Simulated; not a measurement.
cis-Ni(acnac)2 (C10H16N2NiO2). Total charge 0; triplet. Geometry PBE-D4/def2-SVP.

```xyz
31

Ni    0.004    0.004   -0.004
O     1.298   -0.277   -1.449
C     1.392   -1.259   -2.261
C     2.507   -1.164   -3.283
C     0.540   -2.389   -2.260
C    -0.535   -2.573   -1.359
C    -1.371   -3.832   -1.466
N    -0.842   -1.680   -0.416
H     2.548   -2.036   -3.962
H     2.375   -0.240   -3.884
H     3.479   -1.062   -2.760
H     0.721   -3.175   -3.006
H    -1.033   -4.491   -2.288
H    -2.437   -3.577   -1.643
H    -1.325   -4.411   -0.520
H    -1.654   -1.988    0.138
O     0.950    1.699    0.272
C     0.737    2.602    1.150
C     1.668    3.797    1.105
C    -0.284    2.548    2.129
C    -1.199    1.478    2.265
C    -2.249    1.549    3.356
N    -1.176    0.408    1.468
H     1.450    4.546    1.889
H     2.716    3.449    1.212
H     1.599    4.281    0.109
H    -0.372    3.389    2.831
H    -2.152    2.462    3.972
H    -2.172    0.668    4.027
H    -3.268    1.538    2.915
H    -1.916   -0.262    1.722
```

The 6-31G sets use Cartesian d functions. Single mean-field runs in def2-TZVP are fitted with def2-universal-jkfit. The name describes the singlet; other states may take another shape. The order of the spin states hangs on the level: the singlet lies 0.46 eV below the triplet at PBE0-D4/def2-TZVP, but 1.70 eV above it at HF/6-31G.

Problem. Estimate the α-spin orbital energies around the gap (eV) with HF/6-31G, PBE-D4/def2-TZVP, r2SCAN-D4/def2-TZVP, PBE0-D4/def2-TZVP, ωB97X-V/def2-TZVP.

Solution. 
```csv
orbital,HF/6-31G,PBE-D4/def2-TZVP,r2SCAN-D4/def2-TZVP,PBE0-D4/def2-TZVP,ωB97X-V/def2-TZVP
HOMO−5,-11.89,-5.52,-6.46,-8.44,-10.94
HOMO−4,-11.87,-5.52,-6.33,-8.34,-10.76
HOMO−3,-11.02,-5.34,-5.98,-7.44,-9.91
HOMO−2,-9.66,-5.29,-5.49,-6.26,-8.41
HOMO−1,-8.22,-4.84,-5.02,-5.83,-8.12
HOMO,-7.78,-3.43,-4.10,-5.79,-7.95
LUMO,3.11,-1.71,-1.55,-0.85,1.25
LUMO+1,3.40,-1.65,-1.45,-0.69,1.44
LUMO+2,3.82,-0.21,0.38,0.55,2.27
LUMO+3,3.84,0.55,1.20,1.37,3.20
LUMO+4,5.14,0.84,1.31,1.59,3.32
LUMO+5,5.21,0.84,1.49,1.94,3.81
β HOMO,-7.70,-4.51,-4.93,-5.93,-8.09
β LUMO,3.14,-3.81,-3.48,-1.88,0.36
```

Timing: 5 timed runs behind this (inputs of 31 atoms) took 19 to 40 s of wall time each (median 25 s), on one NVIDIA H100 GPU, with 2 threads of AMD EPYC 7R13. Of these: PBE-D4/def2-TZVP single point, 19 s; PBE0-D4/def2-TZVP single point, 25 s; wB97X-V/def2-TZVP single point, 36 s; r2SCAN-D4/def2-TZVP single point, 40 s. Launch command: `dft run in.yaml --threads 2 --pin off --events-out ev --progress --plain --max-ram 32768MiB --backend cuda --devices 0, --max-vram 18GiB`. This isn't a like-for-like benchmark. The hosts and some GPUs were shared with other jobs. The program was a development build.
